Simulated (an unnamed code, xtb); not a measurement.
One start relaxed at several levels (xtb for GFN2-xTB, else the unnamed code in def2-TZVP; the unnamed code runs unrestricted): CH7Si2 (intended: SMILES [SiH2]C[SiH3]), bond C2-H7 stretched by 0.9 A.

```xyz
10

Si    -0.5359     1.4486    -0.9128
C      0.4242    -0.1288    -0.4779
Si    -0.0109    -0.8561     1.2209
H     -0.1289     2.0190    -2.1961
H     -1.9806     1.2801    -0.8215
H      0.2353    -0.8804    -1.2481
H      2.3772     0.2533    -0.5472
H      0.7831    -2.0652     1.4733
H     -1.4313    -1.2105     1.2511
H      0.2677     0.1399     2.2589
```
Charge 0, spin multiplicity 2.

Bonds are judged by distance (1.2 times the sum of covalent radii, 1.32 for bridging hydrogen, 1.5 where pieces are held stiffly; atoms across a flat four-ring of two O, N, S or halogen bridges, and doubly bridged s-block atoms, are not joined).

The multiplicity alone is fixed; the levels may sit in different spatial states.

```csv
level,first stationary point,lowering from it (kcal/mol),final structure,point group,C–Si bonds (Å),C–H bonds (Å),Si–H bonds (Å),lowest mode (cm⁻¹),"rough cost (core-s, shared machine)"
GFN2-xTB,minimum,0.0,same bonds,C1,1.897 to 1.899,1.090 to 1.093,1.459 to 1.467,105,-
PBE,minimum,0.0,same bonds,C1,1.887 to 1.888,1.102 to 1.104,1.496 to 1.501,80,300
PBE0,minimum,0.0,same bonds,C1,___,___,___,84,500
```

Estimate the withheld PBE0 entries.


- PBE0, C–Si bonds (Å): 1.874 to 1.876
- PBE0, C–H bonds (Å): 1.095 to 1.097
- PBE0, Si–H bonds (Å): 1.487 to 1.491

GFN2-xTB: This xTB method has no spin polarisation; the multiplicity only sets the occupations.
PBE, PBE0: At the end point <S²> = 0.75.
